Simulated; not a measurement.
All-electron atom: the palladium ion Pd1.25+ in [Kr] 4d(up 4.75, down 4) (fractional occupations, a model configuration).

All-electron calculation, scalar-relativistic Kohn-Sham, SCAN, spin-polarised, spherical densities, finite nucleus; meta-GGA in the generalised Kohn-Sham scheme; Fermi nuclear charge, rms radius 4.5318 fm. Program: a radial shooting solver on a logarithmic mesh with Libxc functionals.

Energy parts (hartree):
| part | energy |
|---|---|
| total | -5046.37863 |
| kinetic | 5234.42916 |
| electron-nucleus | -12170.46435 |
| Hartree | 2034.02721 |
| exchange-correlation | -144.37065 |

Orbitals (lengths in bohr, moments of r in powers of bohr; r(90%) holds 90 % of the orbital's charge):
orbital,occ.,eigenvalue (hartree),<r^2>,<1/r>,r(90%)
1s up,1,-890.3847,0.001372,48.23,0.0571
1s down,1,-890.3846,0.001372,48.23,0.0571
2s up,1,-131.0045,0.02254,10.96,0.214
2s down,1,-130.9994,0.02254,10.96,0.214
2p up,3,-117.3802,0.01778,10.58,0.196
2p down,3,-117.3760,0.01777,10.58,0.196
3s up,1,-24.28307,0.1638,3.839,0.557
3s down,1,-24.28106,0.1638,3.839,0.557
3p up,3,-19.76279,0.1661,3.651,0.569
3p down,3,-19.76000,0.1661,3.651,0.569
3d up,5,-12.61874,0.1526,3.418,0.566
3d down,5,-12.61363,0.1526,3.418,0.566
4s up,1,-3.78264,1.018,1.445,1.38
4s down,1,-3.75732,1.017,1.447,1.38
4p up,3,-2.48985,1.241,1.297,1.54
4p down,3,-2.46339,1.240,1.299,1.54
4d up,4.75,-0.66330,2.461,0.9462,2.28
4d down,4,-0.63877,2.501,0.9422,2.30

The highest occupied level is 4d down at -17.382 eV. Spin moment in Bohr magnetons: 0.75. The density falls to 0.001 e/bohr^3 at r = 3.56 bohr. The electron density at the nucleus is 1.359e+05 e/bohr^3 (large components only). Summed over all electrons, <r^2> = 34.17 bohr^2, which gives a Langevin (diamagnetic) susceptibility term of -27.1 x 10^-6 cm^3/mol. The spin density at the nucleus is -0.6784 e/bohr^3 (1s -0.0244, 2s -0.2666, 3s 0.2681, 4s -0.6556).

The run behind this took 0.25 s of wall time on one thread of Arm Neoverse N1. The host was shared, so the time is rough.
